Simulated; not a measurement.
Polarisability of neutral plutonium, [Rn] 5f6 7s2, at imaginary frequency. Method: scalar-relativistic Kohn-Sham, LDA (Slater exchange, Perdew-Wang correlation), spin-polarised, spherical densities, finite nucleus; open shells are filled with parallel spins first (spin-orbit coupling, left out, can overturn this in heavy ions); Fermi nuclear charge, rms radius 5.8948 fm; computed with a radial shooting solver on a logarithmic mesh with Libxc functionals. Response by self-consistent Sternheimer equations with the Hartree and adiabatic LDA kernel, the relativistic mass of each level held fixed and spin-orbit coupling left out.

w (hartree)  alpha1(iw) (bohr^3)
0.00266                    142.1
0.0143                     140.5
0.0360                     132.2
0.0697                     111.6
0.118                      81.49
0.186                      53.00
0.280                      32.97
0.413                      20.74
0.605                      13.41
0.892                      8.690
1.35                       5.383
2.12                       3.025
3.59                       1.455
6.94                      0.5340
17.5                      0.1178

Static values: alpha1 = 142.1 bohr^3 (21.06 angstrom^3; uncoupled 302.5). Recommended static value: 132 bohr^3 (Schwerdtfeger and Nagle, 2023 table).

The run behind this took 4.2 s of wall time on one thread (processor not recorded).
